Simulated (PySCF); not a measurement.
2-isopropylpyridine, C8H11N.
Bonds: C1–C2, C2–C3, C2–C4, C4–C5 (aromatic), C5–C6 (aromatic), C6–C7 (aromatic), C7–C8 (aromatic), C8–N9 (aromatic), C4–N9 (aromatic). Hydrogens: H10, H11, H12 on C1; H13 on C2; H14, H15, H16 on C3; H17 on C5; H18 on C6; H19 on C7; H20 on C8.

The same species was optimised twice, with GFN2-xTB and with PBE0-D3(BJ)/def2-SVP (PySCF), and the same property calculations (PySCF, gas phase) were run on both structures.

```json
{"coordinate": "C8–N9 (Å)", "GFN2-xTB": "1.319", "PBE0-D3(BJ)/def2-SVP": "1.328", "change": "+0.009"}
{"coordinate": "C7–C8 (Å)", "GFN2-xTB": "1.386", "PBE0-D3(BJ)/def2-SVP": "1.395", "change": "+0.009"}
{"coordinate": "C4–N9 (Å)", "GFN2-xTB": "1.328", "PBE0-D3(BJ)/def2-SVP": "1.336", "change": "+0.008"}
{"coordinate": "C4–C5 (Å)", "GFN2-xTB": "1.392", "PBE0-D3(BJ)/def2-SVP": "1.400", "change": "+0.008"}
{"coordinate": "C5–C6 (Å)", "GFN2-xTB": "1.384", "PBE0-D3(BJ)/def2-SVP": "1.392", "change": "+0.008"}
{"coordinate": "C6–C7 (Å)", "GFN2-xTB": "1.386", "PBE0-D3(BJ)/def2-SVP": "1.392", "change": "+0.006"}
{"coordinate": "C2–C4 (Å)", "GFN2-xTB": "1.507", "PBE0-D3(BJ)/def2-SVP": "1.512", "change": "+0.005"}
{"coordinate": "C1–C2 (Å)", "GFN2-xTB": "1.529", "PBE0-D3(BJ)/def2-SVP": "1.527", "change": "-0.002"}
{"coordinate": "C2–C3 (Å)", "GFN2-xTB": "1.529", "PBE0-D3(BJ)/def2-SVP": "1.527", "change": "-0.002"}
{"coordinate": "C3–C2–C4 (°)", "GFN2-xTB": "109.5", "PBE0-D3(BJ)/def2-SVP": "110.3", "change": "+0.8"}
{"coordinate": "C1–C2–C4 (°)", "GFN2-xTB": "109.5", "PBE0-D3(BJ)/def2-SVP": "110.3", "change": "+0.8"}
{"coordinate": "C1–C2–C3 (°)", "GFN2-xTB": "110.7", "PBE0-D3(BJ)/def2-SVP": "111.4", "change": "+0.7"}
{"coordinate": "C4–C5–C6 (°)", "GFN2-xTB": "119.0", "PBE0-D3(BJ)/def2-SVP": "119.2", "change": "+0.2"}
{"coordinate": "C5–C4–N9 (°)", "GFN2-xTB": "121.8", "PBE0-D3(BJ)/def2-SVP": "121.7", "change": "-0.1"}
{"coordinate": "C2–C4–C5 (°)", "GFN2-xTB": "121.8", "PBE0-D3(BJ)/def2-SVP": "121.9", "change": "+0.1"}
{"coordinate": "C6–C7–C8 (°)", "GFN2-xTB": "117.8", "PBE0-D3(BJ)/def2-SVP": "117.9", "change": "+0.1"}
{"coordinate": "C5–C6–C7 (°)", "GFN2-xTB": "118.8", "PBE0-D3(BJ)/def2-SVP": "118.8", "change": "0.0"}
{"coordinate": "C1–C2–C4–C5 (°)", "GFN2-xTB": "119", "PBE0-D3(BJ)/def2-SVP": "118", "change": "-1"}
```

Rotational constants: A = 3456, B = 1150, C = 1058 MHz (GFN2-xTB) against A = 3426, B = 1133, C = 1043 MHz (PBE0-D3(BJ)/def2-SVP). Point groups within 0.08 Å: Cs and Cs.

On the GFN2-xTB structure: HOMO (eV) -7.28 [PBE0/pcSseg-1]; LUMO (eV) -0.70 [PBE0/pcSseg-1]; dipole (D) 1.77 [PBE0/pcSseg-1]; GIAO shielding of C1/C3 (mean) (ppm) 161.1 [PBE0/pcSseg-1]; GIAO shielding of C2 (ppm) 145.0 [PBE0/pcSseg-1]; GIAO shielding of C4 (ppm) 12.6 [PBE0/pcSseg-1]; GIAO shielding of C5 (ppm) 59.7 [PBE0/pcSseg-1]; GIAO shielding of C6 (ppm) 44.4 [PBE0/pcSseg-1]; GIAO shielding of C7 (ppm) 61.1 [PBE0/pcSseg-1]; GIAO shielding of C8 (ppm) 31.3 [PBE0/pcSseg-1]; GIAO shielding of N9 (ppm) -81.9 [PBE0/pcSseg-1].

Task: What do these properties become on the PBE0-D3(BJ)/def2-SVP structure?

Result: 
```
                                    property          level  on GFN2-xTB  on PBE0-D3(BJ)/def2-SVP  change
                                   HOMO (eV)  PBE0/pcSseg-1        -7.28                    -7.30   -0.02
                                   LUMO (eV)  PBE0/pcSseg-1        -0.70                    -0.75   -0.05
                                  dipole (D)  PBE0/pcSseg-1         1.77                     1.78   +0.01
energy, GFN2-xTB geometry as zero (kcal/mol)  PBE0/pcSseg-1          0.0                     -0.5    -0.5
        GIAO shielding of C1/C3 (mean) (ppm)  PBE0/pcSseg-1        161.1                    159.2    -1.9
                  GIAO shielding of C2 (ppm)  PBE0/pcSseg-1        145.0                    144.1    -0.9
                  GIAO shielding of C4 (ppm)  PBE0/pcSseg-1         12.6                     10.8    -1.8
                  GIAO shielding of C5 (ppm)  PBE0/pcSseg-1         59.7                     57.5    -2.2
                  GIAO shielding of C6 (ppm)  PBE0/pcSseg-1         44.4                     42.7    -1.7
                  GIAO shielding of C7 (ppm)  PBE0/pcSseg-1         61.1                     58.5    -2.6
                  GIAO shielding of C8 (ppm)  PBE0/pcSseg-1         31.3                     28.7    -2.6
                  GIAO shielding of N9 (ppm)  PBE0/pcSseg-1        -81.9                    -87.8    -5.9
```

The heavy atoms differ by 0.017 Å rms after alignment. Among bonds between heavy atoms C4–C5, C4–N9, C5–C6, C7–C8 and C8–N9 change most and about equally (+0.008 to +0.009 Å). Changes are differences of the printed values. Neither structure is proved a minimum here.

Conformer computed: `[CH3:1][CH:2]([CH3:3])[c:4]1[cH:5][cH:6][cH:7][cH:8][n:9]1`: C1–C2–C4–C5 118°.

Wall times with 20 atoms in the input: PBE0/pcSseg-1 NMR shielding (2 runs), 32 to 51 s each; PBE0-D3(BJ)/def2-SVP geometry optimisation, 69 s. They ran on one thread (processor not recorded). This isn't a like-for-like benchmark.
